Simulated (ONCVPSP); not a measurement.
**Tm: ONCV pseudisation with LDA (Perdew-Wang 92), fully relativistic reference atom.**

- Element: Tm
- Generator: ONCVPSP 4.0.1
- Type: optimised norm-conserving Vanderbilt (ONCV)
- Functional: LDA (Perdew-Wang 92)
- Relativity: fully relativistic
- Frozen core: [Kr] 4d10 5s2
- Valence charge: 21
- Reference configuration: 4f13 5p6 5d1 6s1
- Partial waves: 6s: rc 3.00 bohr, ncon 3, nbas 6, qcut 1.8 1/bohr, 3 projectors, debl 1.3 Ha; 5p: rc 1.85 bohr, ncon 4, nbas 8, qcut 8.4 1/bohr, 2 projectors, debl 2.2 Ha; 5d: rc 2.35 bohr, ncon 4, nbas 7, qcut 3.7 1/bohr, 1 projector; 4f: rc 0.80 bohr, ncon 4, nbas 8, qcut 20.6 1/bohr, 1 projector
- Local potential: polynomial inside 0.70 bohr (lpopt 3, dvloc0 0 Ha)
- Core correction: Teter function, fcfact 3.25, rcfact 1.1

Open shells are filled in proportion to 2j + 1.

All-electron outer shells of the reference configuration (LDA (PZ), scalar-relativistic, ld1.x):

```csv
shell,level (eV),outermost node (bohr),outermost maximum (bohr)
5s,-53.02,0.59,1.10
5p,-26.58,0.64,1.26
6s,-4.01,1.49,3.29
4f,-2.87,–,0.49
5d,-0.86,0.72,2.21
```

What the tests gave:

```json
{
 "Ghost test": "ghosts flagged at negative energy: s at -377.4 eV, p3/2 at -28.8 eV; GHOST(+) flagged for s at 1.00 eV, p1/2 at 20.3 eV, d5/2 at 54.1 eV, d3/2 at 62.7 eV; a true bound ghost makes a file unfit for plane-wave use",
 "Configuration tests": "4 of 4 tests not solved or not reliable; not counted: 4f13 5p6 5d0 6s2 (all-electron energy unsafe for a near-neutral lanthanide with less than one 5d electron, printed error +19 meV); 4f13 5p6 5d0 6s1 (all-electron energy unsafe for a near-neutral lanthanide with less than one 5d electron, printed error +52 meV)",
 "rms error of d²Exc/dni dnj": "7.03 mHa without and 5.68 mHa with the model core"
}
```

Generation and tests took about 7.5 s on one core of a shared server CPU.
